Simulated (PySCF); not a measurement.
# Computed structure and properties of Er(NC)3

System: Er(NC)3 (singlet in the valence; each metal's 4f electrons, 11 of them, lie in its core potential, out of spins and levels); start: template (D3h). Method: PySCF 2.14.0, RKS BP86, Er lcecp-1-SVP with ECP57, N def2-SVP, C def2-SVP; non-relativistic Hamiltonian with scalar-relativistic core potentials where named; density fitting; no spin-orbit coupling.

Input of the relaxation:

```python
mol = gto.M(atom='''
Er     0.00000     0.00000    -0.00000
N      2.30872     0.00001    -0.00000
C      3.48872     0.00002    -0.00000
N     -1.15437     1.99941     0.00000
C     -1.74437     3.02131     0.00000
N     -1.15435    -1.99942    -0.00000
C     -1.74434    -3.02132    -0.00000''',
    basis={'Er': 'lcecp-1-SVP', 'N': 'def2-SVP', 'C': 'def2-SVP'},
    ecp={'Er': 'lcecp-1-SVP'},
    charge=0, spin=0)
mf = dft.RKS(mol, xc='B88,P86')
mf.grids.atom_grid = (50, 194)  # f atoms: unpruned, at least (60, 302)
mf = mf.density_fit()  # fitting sets: Er AutoAux, N def2-universal-JKFIT, C def2-universal-JKFIT
mf.conv_tol = 1e-08; mf.max_cycle = 55
mf.kernel(dm0)  # dm0: converged density of the start geometry
# quasi-Newton relaxation in Cartesian coordinates to a largest gradient under 0.00045 Eh/bohr, steps kept in the point group
```

Run from Python with OMP_NUM_THREADS=2; the lines above give its settings. Where DIIS fails, smearing, a level shift and second-order steps follow.
It took 25 s on 2 threads of Arm Neoverse V1 (shared host), from the converged density of the start.

Course of the relaxation:

```json
{"step": "0", "energy above end (eV)": "0.4012", "largest force component within the symmetry (eV/Å)": "3.688"}
{"step": "1", "energy above end (eV)": "0.1588", "largest force component within the symmetry (eV/Å)": "2.000"}
{"step": "2", "energy above end (eV)": "0.0157", "largest force component within the symmetry (eV/Å)": "0.687"}
{"step": "3", "energy above end (eV)": "0.0002", "largest force component within the symmetry (eV/Å)": "0.049"}
{"step": "4", "energy above end (eV)": "0.0000", "largest force component within the symmetry (eV/Å)": "0.003"}
```

Relaxed geometry (D3h):

```xyz
7

Er    0.0000    0.0000    0.0000
N     2.1797    0.0000    0.0000
C     3.3804    0.0000    0.0000
N    -1.0899    1.8877    0.0000
C    -1.6902    2.9275    0.0000
N    -1.0899   -1.8877    0.0000
C    -1.6902   -2.9275    0.0000
```

```tsv
contact	Å
Er1–N2 (NC)	2.180
Er1–N4 (NC)	2.180
Er1–N6 (NC)	2.180
```

On the finer grid (75, 302):

```yaml
HOMO: -7.36 eV
LUMO: -4.21 eV
Dipole_about_the_centre_of_mass: 0.00 D
Set_of_Mulliken_populations_of_Er1_outside_the_core_potential: s 2.29, p 6.31, d 1.16, f 0.05
D3_BJ_dispersion_energy_not_in_the_energies: -0.346 eV
```

```json
{"atom": "Er1", "Mulliken (e)": "1.19", "Löwdin (e)": "0.76", "spin (e)": "0.00"}
{"atom": "N2", "Mulliken (e)": "-0.27", "Löwdin (e)": "-0.21", "spin (e)": "0.00"}
{"atom": "C3", "Mulliken (e)": "-0.13", "Löwdin (e)": "-0.04", "spin (e)": "0.00"}
{"atom": "N4", "Mulliken (e)": "-0.27", "Löwdin (e)": "-0.21", "spin (e)": "0.00"}
{"atom": "C5", "Mulliken (e)": "-0.13", "Löwdin (e)": "-0.04", "spin (e)": "0.00"}
{"atom": "N6", "Mulliken (e)": "-0.27", "Löwdin (e)": "-0.21", "spin (e)": "0.00"}
{"atom": "C7", "Mulliken (e)": "-0.13", "Löwdin (e)": "-0.04", "spin (e)": "0.00"}
```

The 4f levels lie in the core potential and are missing. Their spin isn't counted.

No frequency check is given for this geometry.

Taking off one NC (charge -1, singlet; the rest: singlet) in vacuum, both parts rigid, costs 9.06 eV; the small basis without counterpoise inflates it. Most of it is the attraction of opposite charges; other ways to part are cheaper, and one spin state was tried for the rest.

Rigid scan of NC along the line from its metal:

```tsv
distance to N2 (Å)	energy (eV)
1.88	0.980
1.98	0.376
2.08	0.081
2.18	0.000
2.28	0.062
2.38	0.219
2.58	0.684
2.88	1.492
3.28	2.442
3.78	3.282
```

One start shape was tried, so this needn't be the lowest isomer.

An lcecp potential fixes the number of 4f electrons, so in runs with it no electron can move into or out of that shell.
